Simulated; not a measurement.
Reaction (cleavage of the B–Al bond): `[BH2][Al]1[CH2][NH]1` + `N[AsH2]` → `B[AsH]N` + `[CH2]1[NH][AlH]1`

Gas-phase electronic energies from the program, PBE0-D4/def2-TZVP geometries. CCSD(T)/CBS adds triple-zeta CCSD(T) − MP2 to the extrapolated MP2 energy (def2 sets, frozen cores). Functionals use def2-TZVPP. For As outer-core shells are correlated without core-valence functions, which leaves a few kJ/mol of doubt a bond. Scalar relativity is left out up to krypton. Each species was taken in one conformer, which may not be the lowest.

`[BH2][Al]1[CH2][NH]1`:

Z-matrix (Å, degrees):
```
C
Al 1 1.941
N 1 1.486 2 58.9
H 1 1.093 2 122.0 3 103.1
H 1 1.093 2 121.9 3 -103.3
B 2 2.105 1 164.9 3 178.3
H 3 1.005 1 121.9 2 -176.8
H 6 1.196 2 121.6 1 -84.1
H 6 1.196 2 121.8 1 93.3
```

`N[AsH2]`:

```xyz
6

N     0.125    0.919    0.239
As    0.282   -0.916    0.451
H    -0.330    1.209   -0.615
H    -0.364    1.325    1.025
H     1.211   -1.121   -0.740
H    -0.924   -1.415   -0.361
```

`B[AsH]N`:

```xyz
8

B     0.718   -1.134   -0.624
As    0.701    0.675    0.161
N    -1.009    0.988    0.806
H     0.051   -2.014   -0.168
H     1.528   -1.365   -1.472
H     0.638    1.472   -1.130
H    -0.982    1.153    1.803
H    -1.646    0.225    0.623
```

`[CH2]1[NH][AlH]1`:

Z-matrix (Å, degrees):
```
C
Al 1 1.919
N 1 1.507 2 58.8
H 1 1.093 2 122.8 3 101.9
H 1 1.093 2 122.8 3 -101.9
H 2 1.571 1 166.1 3 -180.0
H 3 1.005 1 121.0 2 180.0
```

```
 level  ΔE (kJ/mol)
B97M-V        -45.8
r2SCAN        -39.5
```

**Question.** What does CCSD(T)/CBS give? (Best estimate.)

**Answer.** The calculation gave: -41.3 kJ/mol. The listed levels differ from it by -4.5, 1.8 kJ/mol.

Largest T1 diagnostic among the species: 0.016.

Leaving LDA and LC-ωPBE aside and taking each functional with its dispersion term where it has one, the values, not all of them listed here, spread over 10.1 kJ/mol, from B97M-V to BLYP-D4. LDA lies −7.7 kJ/mol from PBE without D4. In def2-TZVPP, CCSD(T) changes the Hartree–Fock value by −9.7 kJ/mol (the triples alone add −2.2 kJ/mol) and MP2 changes it by −16.8 kJ/mol. At CCSD(T), def2-SVP lies +10.0 kJ/mol from the extrapolated value and def2-TZVPP +2.6 kJ/mol.

CCSD(T)/CBS has its own doubt, a few kJ/mol and more with outer-core shells, so smaller differences from it don't rank the levels.

Wall-clock times of runs on species here (6 to 9 atoms): BLYP-D4/def2-TZVPP single point (4 runs), 1.1 to 3.2 s each; PBE0-D4/def2-TZVPP single point (4 runs), 1.3 to 3.1 s each; CCSD(T)/def2-SVP single point (4 runs), 0.65 to 3 s each; B97M-V/def2-TZVPP single point (4 runs), 4.3 to 11 s each; CCSD(T)/def2-TZVPP single point (4 runs), 11 to 63 s each; PBE0-D4/def2-TZVP vibrational analysis (4 runs), 42 s to 2.1 min each. They ran on 2 threads of various Arm Neoverse and Intel Xeon processors. The hosts were shared, so the times are rough. The program was a development build.
